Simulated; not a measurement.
The numbers below are computed, except where a source is named.
All-electron atom: Pd31+ in [Ne] 3s2 3p2.5 4p0.5 (fractional occupations, a model configuration).

Level of theory: Dirac Kohn-Sham, PBEsol, spin-unpolarised, spherical densities, finite nucleus; open shells fill j = l - 1/2 first; Fermi nuclear charge, rms radius 4.5318 fm (a radial shooting solver on a logarithmic mesh with Libxc functionals).

Energy parts (hartree):
part                       energy
total                 -4301.93909
kinetic                4526.09631
electron-nucleus      -9407.66386
Hartree                 667.32294
exchange-correlation    -87.69448

Orbitals (lengths in bohr, moments of r in powers of bohr; r(max) is where P^2 peaks):
orbital	occ.	eigenvalue (hartree)	r(max)	<r>	small-component weight
1s1/2	2	-948.4864	0.02066	0.03186	2.83e-02
2s1/2	2	-188.5172	0.1163	0.1362	6.06e-03
2p1/2	2	-179.8351	0.08993	0.1155	6.04e-03
2p3/2	4	-173.8301	0.09401	0.1202	5.82e-03
3s1/2	2	-71.79732	0.3169	0.3355	2.21e-03
3p1/2	2	-68.71472	0.3000	0.3206	2.17e-03
3p3/2	0.5	-67.27062	0.3074	0.3279	2.12e-03
3d3/2	0	-62.75026	0.2428	0.2874	2.00e-03
3d5/2	0	-62.41541	0.2449	0.2896	1.98e-03
4s1/2	0	-37.22050	0.6382	0.6349	1.10e-03
4p1/2	0.5	-35.93081	0.6302	0.6269	1.08e-03
4p3/2	0	-35.38833	0.6412	0.6369	1.06e-03

The highest occupied level is 4p1/2 at -977.73 eV. The configuration is held as typed, so some empty levels lie below it. Summed over all electrons, <r^2> = 0.9274 bohr^2, which gives a Langevin (diamagnetic) susceptibility term of -0.735 x 10^-6 cm^3/mol. The density falls to 0.001 e/bohr^3 at r = 1.24 bohr. The electron density at the nucleus is 1.334e+05 e/bohr^3.

Timing: the run behind this took 0.06 s of wall time on one thread of Arm Neoverse V2. The host was shared, so the time is rough.
